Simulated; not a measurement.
Compare A (`CSC(O)[SiH3]`) with its isomer B (`OCC[SiH2]S`).

Computed with an electronic-structure code on PBE0-D4/def2-TZVP structures; ΔE is electronic, products minus reactants. CCSD(T)/CBS is the MP2 limit (def2-TZVPP, def2-QZVPP) plus CCSD(T) − MP2 in def2-TZVPP, frozen cores. DFT in def2-TZVPP. B3LYP here is the variant with VWN-RPA as its local correlation; programs differ in this. Each species was taken in one conformer, which may not be the lowest.

Problem. Which isomer does CCSD(T)/CBS put lower? Give the gap. (An estimate is asked.)

Solution. The calculation gave: B, by 133.3 kJ/mol.

Problem. Give E(B) − E(A) in kJ/mol with B3LYP, CCSD/def2-TZVPP, r2SCAN-D4, CCSD(T)/def2-TZVPP, PBE0-D4, MP2/def2-TZVPP, B2PLYP. (Best estimate.)

Solution. The program gave: B3LYP -128.0, CCSD/def2-TZVPP -138.2, r2SCAN-D4 -131.8, CCSD(T)/def2-TZVPP -135.2, PBE0-D4 -132.8, MP2/def2-TZVPP -136.7, B2PLYP -131.2. None reverses the order clearly.

Largest T1 diagnostic: 0.012.

In def2-TZVPP, CCSD(T) changes the Hartree–Fock value by +6.5 kJ/mol (the triples alone add +3.0 kJ/mol) and MP2 changes it by +4.9 kJ/mol. From PBE to PBE0 (25 % exact exchange), in def2-TZVPP and without D4, E(B) − E(A) moves by −8.9 kJ/mol.

Wall-clock times of runs on species here (13 atoms): PBE0-D4/def2-TZVPP single point (2 runs), 3.2 s each; r2SCAN-D4/def2-TZVPP single point (2 runs), 5 s each; PBE0-D4/def2-TZVP relaxation (2 runs), 36 to 40 s each; CCSD(T)/def2-TZVPP single point (2 runs), 3.3 to 3.7 min each. They ran on 4 threads of Arm Neoverse V2. The hosts were shared, and the program was a development build.
